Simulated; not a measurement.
All-electron atom: Bh I in [Rn] 5f14 6d5 7s2. All-electron calculation, Dirac Kohn-Sham, SOGGA, spin-unpolarised, spherical densities, finite nucleus; open shells are shared between the two j in proportion to 2j + 1; Fermi nuclear charge, rms radius 5.97 fm (estimated from 0.836 A^(1/3) + 0.57 fm). Program: a radial shooting solver on a logarithmic mesh with Libxc functionals.

Radial electron density D(r) = 4 pi r^2 rho(r):

r (bohr)   D(r) (e/bohr)
0.0006515          34.06
0.0007646          40.96
0.0008972          48.97
0.001061           58.68
0.001246           69.22
0.001462           81.03
0.001729           94.72
0.002029           108.8
0.002381           123.5
0.002794           138.3
0.003305           153.2
0.003879           165.9
0.004552           176.2
0.005385           183.2
0.006319           185.5
0.007415           183.4
0.008772           177.1
0.01029            168.8
0.01208            161.1
0.01429            157.3
0.01677            160.6
0.01968            171.6
0.02328            189.1
0.02732            205.5
0.03206            214.4
0.03792            210.3
0.0445             195.9
0.05222            180.8
0.06178            177.7
0.0725             191.3
0.08508            210.4
0.09984            215.1
0.1181             193.8
0.1386             162.3
0.1626             146.2
0.1924             155.3
0.2258             166.3
0.2649             152.4
0.3134             112.7
0.3678             78.20
0.4316             64.78
0.5106             64.94
0.5992             62.13
0.7031             51.75
0.8318             38.39
0.9761             27.87
1.145              19.93
1.355              13.52
1.59               9.009
1.866              5.984
2.207              4.000
2.59               2.742
3.04               1.785
3.567              1.041
4.22              0.5020
4.952             0.2113
5.811            0.07461
6.874            0.02003
8.067           0.004505
9.467          0.0007917

D(r) has 5 maxima, at r = 0.00632, 0.0334, 0.0952, 0.228, 0.523 bohr, and minima at 0.0144, 0.0584, 0.165, 0.456 bohr, inside which lie 2.18, 10.63, 30.33, 63.72 electrons.

Timing: the calculation behind this needed 0.27 s on one thread (processor not recorded).
